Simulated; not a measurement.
Values are calculated unless marked as measured or tabulated.
All-electron atom: Ho IV in [Kr] 4d10 4f10.25 5s2 5p5.75 (fractional occupations, a model configuration). Level of theory: scalar-relativistic Kohn-Sham, PBE, spin-polarised, spherical densities, finite nucleus; open shells are filled with parallel spins first (spin-orbit coupling, left out, can overturn this in heavy ions); Fermi nuclear charge, rms radius 5.2022 fm (a radial shooting solver on a logarithmic mesh with Libxc functionals).

Unscreened Slater integrals over Kohn-Sham orbitals (hartree). They are taken over the spin-up orbitals. Empty in this configuration: 5d.

F0(4f,4f): 1.1869
F2(4f,4f): 0.55713
F4(4f,4f): 0.34815
F6(4f,4f): 0.25007
F0(4f,5p): 0.74408
F2(4f,5p): 0.25460
G2(4f,5p): 0.13251
G4(4f,5p): 0.10221
F0(4f,5s): 0.83614
G3(4f,5s): 0.15570
F0(4f,5d): 0.54958
F2(4f,5d): 0.13803
F4(4f,5d): 0.067754
G1(4f,5d): 0.066940
G3(4f,5d): 0.053544
G5(4f,5d): 0.040597
F0(5p,5p): 0.61998
F2(5p,5p): 0.33484
F0(5p,5s): 0.66312
G1(5p,5s): 0.44344
F0(5p,5d): 0.49844
F2(5p,5d): 0.24127
G1(5p,5d): 0.28246
G3(5p,5d): 0.17437
F0(5s,5s): 0.71964
F0(5s,5d): 0.51754
G2(5s,5d): 0.17727
F0(5d,5d): 0.43204
F2(5d,5d): 0.22682
F4(5d,5d): 0.15006

Derived for the open shells (J is the average intra-shell exchange parameter used in DFT+U). 4f: F4/F2 = 0.625, F6/F2 = 0.449, J = (286 F2 + 195 F4 + 250 F6)/6435 = 0.04503 hartree. 5p: J = F2/5 = 0.06697 hartree.

Timing: the calculation behind this took 0.4 s (wall time) on one thread of Arm Neoverse N1. The host was shared with other jobs.
